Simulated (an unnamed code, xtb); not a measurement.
Two structures of CH7NSn

Structure a is a singlet given by its coordinates and structure b is `[CH3][SnH2][NH2]`, a singlet. Both are isolated molecules in the gas phase, relaxed with PBE-D3(BJ)/def2-SVP; the shapes shown needn't be the lowest conformers.

a (Å):

```xyz
10

C    -1.3204    2.1643    0.1196
N     1.3589    1.0623   -1.2701
Sn   -0.9098    1.5683   -2.0139
H    -1.5248    1.2788    0.7556
H    -2.2293    2.8023    0.1330
H    -0.4964    2.7567    0.5693
H    -0.1928    3.1888   -2.4056
H     1.6143    1.7521   -0.5509
H     1.4571    0.1266   -0.8556
H     2.0430    1.1391   -2.0338
```

Close contacts (Å): C1–Sn3 2.25, N2–Sn3 2.44, C1–H4 1.11, C1–H5 1.11, C1–H6 1.11, N2–H8 1.03, N2–H9 1.03, N2–H10 1.03, Sn3–H7 1.81.

b (Å):

```yaml
atoms:
  - { symbol: C, position_ang: [-1.4802, 1.4801, -0.1870] }
  - { symbol: N, position_ang: [1.9556, 2.4193, -0.7156] }
  - { symbol: Sn, position_ang: [0.2112, 1.6521, -1.5517] }
  - { symbol: H, position_ang: [-2.3525, 1.0662, -0.7299] }
  - { symbol: H, position_ang: [-1.7461, 2.4763, 0.2159] }
  - { symbol: H, position_ang: [-1.2243, 0.8047, 0.6519] }
  - { symbol: H, position_ang: [0.6590, 0.0914, -2.1538] }
  - { symbol: H, position_ang: [-0.1704, 2.7343, -2.8486] }
  - { symbol: H, position_ang: [2.2600, 1.8365, 0.0775] }
  - { symbol: H, position_ang: [1.7830, 3.3548, -0.3203] }
```

Energies in hartree; the thermal terms are from PBE-D3(BJ)/def2-SVP harmonic frequencies (ideal gas, rigid rotor, one conformer each, 298.15 K, 1 atm) and include the zero-point energy:

```
                               a           b
E, CCSD(T)/def2-TZVP  −310.542333  −310.536080
   zero-point energy     0.076515     0.072034
        H(298 K) − E     0.084499     0.079709
        G(298 K) − E     0.044863     0.041300
```

**Question.** Work out ΔE, ΔE₀, ΔH and ΔG for a → b in kJ/mol (1 Eh = 2625.50 kJ/mol) and the equilibrium ratio [b]/[a].

**Answer.** 1. ΔE = −310.536080 − (−310.542333) = +0.006253 Eh = +16.42 kJ/mol.
2. ΔE₀ = ΔE + ΔZPE = +0.006253 + (−0.004481) Eh = +4.65 kJ/mol.
3. ΔH = ΔE + (−0.004790) Eh = +3.84 kJ/mol.
4. ΔG = ΔE + (−0.003563) Eh = +7.06 kJ/mol, so ΔS = (ΔH − ΔG)/T = −10.8 J/(mol K).
5. kT = 0.9442 mEh, so K = [b]/[a] = exp(−ΔG/kT) = exp(−2.85) ≈ 0.058.

Structure a is favoured at this temperature. An error of 4 kJ/mol in ΔG would change K by a factor of 5. HF/STO-3G gave ΔE the other sign. Mirror images and further conformers aren't counted.

Other levels gave ΔE = +117.0 (GFN2-xTB); −177.7 (HF/STO-3G, GFN2-xTB geometries); +47.7 (r2SCAN-D4/def2-SVP, GFN2-xTB geometries); +51.0 (PBE-D3(BJ)/def2-SVP); +15.8 (HF/def2-TZVP); +19.4 (MP2/def2-TZVP) kJ/mol. The correlated steps freeze 6 core orbitals; the filled d shell of Sn is correlated, in a basis made for valence electrons. Atoms past krypton carry core potentials in the def2 sets, without spin–orbit terms. Programs: unnamed code, xtb 6.7.1.

Wall time of the runs with 10 atoms in the input: unnamed code (10 runs), 0.28 to 44 s each. They ran on 2 threads of Arm Neoverse V2. The hosts were shared with other jobs. The unnamed code was a development build.
